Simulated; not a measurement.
GaCl2(tBu) (C4H9Cl2Ga). Charge 0, multiplicity 3. Geometry PBE0-D4/def2-SVP, that of the neutral singlet; atoms count from 1.

```xyz
16

Ga    0.590    1.153    1.392
Cl    2.607    1.220    2.140
Cl   -0.767    2.503    2.379
C    -0.008   -0.050   -0.064
C    -1.004   -1.040    0.543
C     1.197   -0.781   -0.647
C    -0.696    0.806   -1.129
H    -1.391   -1.711   -0.246
H    -0.542   -1.679    1.313
H    -1.872   -0.533    0.996
H     1.723   -1.385    0.109
H     1.933   -0.088   -1.084
H     0.869   -1.466   -1.450
H    -0.005    1.525   -1.597
H    -1.549    1.371   -0.720
H    -1.086    0.157   -1.935
```

At PBE0-D4/def2-TZVP a singlet of charge 0 lies 4.96 eV below the triplet at the same geometry.

(1) Estimate the Mulliken populations from the PBE0/def2-TZVP orbitals of the program.

(2) Where does the spin sit?

(3) And the Mayer bond orders between heavy atoms (over 0.3)?

## Answers

(1) 
```
atom  charge (e)  spin (α − β)
 Ga1        0.13          1.03
 Cl2       -0.24          0.14
 Cl3       -0.25          0.13
  C4       -0.01          0.50
  C5       -0.35         -0.01
  C6       -0.36         -0.01
  C7       -0.34         -0.03
  H8        0.14          0.09
  H9        0.16          0.01
 H10        0.17          0.00
 H11        0.16          0.00
 H12        0.16          0.01
 H13        0.15          0.05
 H14        0.15          0.02
 H15        0.17          0.00
 H16        0.14          0.08
```
Mulliken values depend strongly on the basis.

(2) Summed by element: Ga 1.03, Cl 0.27, C 0.45, H 0.25, of 2 unpaired in all. Largest on single atoms: Ga1 1.03, C4 0.50, Cl2 0.14.

(3) Ga1–Cl2 1.03 (2.15 Å); Ga1–Cl3 1.02 (2.15 Å); Ga1–C4 0.77 (1.98 Å); C4–C5 1.01 (1.53 Å); C4–C6 1.00 (1.53 Å); C4–C7 1.01 (1.53 Å).
